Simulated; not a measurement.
Ac8+, configuration [Hg] 6p1. Method: scalar-relativistic Kohn-Sham, r2SCAN, spin-polarised, spherical densities, finite nucleus; open shells are filled with parallel spins first (spin-orbit coupling, left out, can overturn this in heavy ions); meta-GGA in the generalised Kohn-Sham scheme; Fermi nuclear charge, rms radius 5.6697 fm; computed with a radial shooting solver on a logarithmic mesh with Libxc functionals.

Normalised radial functions P(r) = r R(r), r in bohr:

r	5p down	6p down	5f up
0.002775	0.0230	0.0112	0.0000
0.003731	0.0366	0.0178	0.0000
0.004976	0.0569	0.0277	0.0000
0.006637	0.0871	0.0423	0.0000
0.008852	0.1303	0.0633	0.0001
0.0119	0.1903	0.0925	0.0002
0.01587	0.2617	0.1271	0.0005
0.02117	0.3341	0.1621	0.0015
0.02824	0.3799	0.1842	0.0039
0.03796	0.3509	0.1697	0.0102
0.05063	0.1971	0.0944	0.0246
0.06753	-0.0899	-0.0454	0.0554
0.09007	-0.4086	-0.1994	0.1141
0.1211	-0.5226	-0.2510	0.2127
0.1615	-0.2046	-0.0904	0.3358
0.2154	0.4154	0.2115	0.4377
0.2873	0.7673	0.3612	0.4342
0.3863	0.3125	0.0951	0.2392
0.5152	-0.6631	-0.3802	-0.1307
0.6872	-1.3103	-0.5215	-0.5592
0.9166	-1.1657	-0.0501	-0.8657
1.232	-0.5881	0.6646	-0.9253
1.644	-0.1737	0.9432	-0.7351
2.192	-0.0269	0.6598	-0.4158
2.924	-0.0019	0.2421	-0.1500
3.931	0.0000	0.0401	-0.0282
5.243	0.0000	0.0028	-0.0025

5p down: eigenvalue -272.45 eV, 3 radial nodes at r = 0.0623, 0.179, 0.426 bohr, <r> = 0.802 bohr, 90 % of the charge inside 1.14 bohr. 6p down (empty): eigenvalue -99.777 eV, 4 radial nodes at r = 0.0621, 0.177, 0.410, 0.936 bohr, <r> = 1.69 bohr, 90 % of the charge inside 2.37 bohr. 5f up (empty): eigenvalue -85.425 eV, 1 radial node at r = 0.471 bohr, <r> = 1.34 bohr, 90 % of the charge inside 2.02 bohr.

The calculation behind this took 0.27 s (wall time) on one thread (processor not recorded).
